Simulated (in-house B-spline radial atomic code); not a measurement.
Ionisation energies along the 49-electron series, configuration 1s2 2s2 2p6 3s2 3p6 3d10 4s2 4p6 4d10 4f5/2(3), as differences of self-consistent energies. Dirac energy differences include first-order Breit, QED and recoil terms. NIST's values go from ground level to ground level; the uncertainty of those that are theory runs from under 0.1 % in few-electron ions to several per cent in heavy many-electron ones. Computed with a B-spline radial code for spherical atoms: Dirac-Hartree-Fock, jj configuration that fills j = l - 1/2 first, finite nuclei.

For ions that NIST doesn't list, the configuration is carried over from the isoelectronic series.

A number in brackets counts the electrons of a j subshell.

```tsv
ion	configuration after	ionisation energy (eV)	IE/(q+1)² (eV)	-ε less Coulomb ΔSCF (eV)	Breit and QED recoil part (eV)
Db56+	[Kr] 4d10 4f5/2(2)	3341.4	1.0284	2.627	-1.4269
Sg57+	[Kr] 4d10 4f5/2(2)	3451.8	1.0261	2.6323	-1.513
Bh58+	[Kr] 4d10 4f5/2(2)	?	?	?	?
Hs59+	[Kr] 4d10 4f5/2(2)	3678.0	1.0217	2.6424	-1.6943
Mt60+	[Kr] 4d10 4f5/2(2)	3793.6	1.0195	2.6471	-1.7898
Ds61+	[Kr] 4d10 4f5/2(2)	3911.1	1.0174	2.6516	-1.8886
Rg62+	[Kr] 4d10 4f5/2(2)	4030.2	1.0154	2.6559	-1.9906
Cn63+	[Kr] 4d10 4f5/2(2)	?	?	?	?
Fl65+	[Kr] 4d10 4f5/2(2)	?	?	?	?
Mc66+	[Kr] 4d10 4f5/2(2)	4524.3	1.0079	2.6712	-2.4347
Lv67+	[Kr] 4d10 4f5/2(2)	4652.2	1.0061	2.6745	-2.5552
Ts68+	[Kr] 4d10 4f5/2(2)	4781.9	1.0044	2.6777	-2.6797
Og69+	[Kr] 4d10 4f5/2(2)	4913.3	1.0027	2.6807	-2.8083
```

(1) Fill in the row of Bh58+.

(2) Fill in the row of Cn63+.

(3) Fill in the row of Fl65+.

## Answers

(1) ionisation energy (eV): 3564.0; IE/(q+1)² (eV): 1.0239; -ε less Coulomb ΔSCF (eV): 2.6375; Breit and QED recoil part (eV): -1.6021.

(2) ionisation energy (eV): 4151.1; IE/(q+1)² (eV): 1.0135; -ε less Coulomb ΔSCF (eV): 2.66; Breit and QED recoil part (eV): -2.0962.

(3) ionisation energy (eV): 4398.2; IE/(q+1)² (eV): 1.0097; -ε less Coulomb ΔSCF (eV): 2.6676; Breit and QED recoil part (eV): -2.3181.

Run times: 26 timed runs behind this took 0.41 to 1.5 s of wall time each (median 0.64 s), on one thread (processor not recorded).
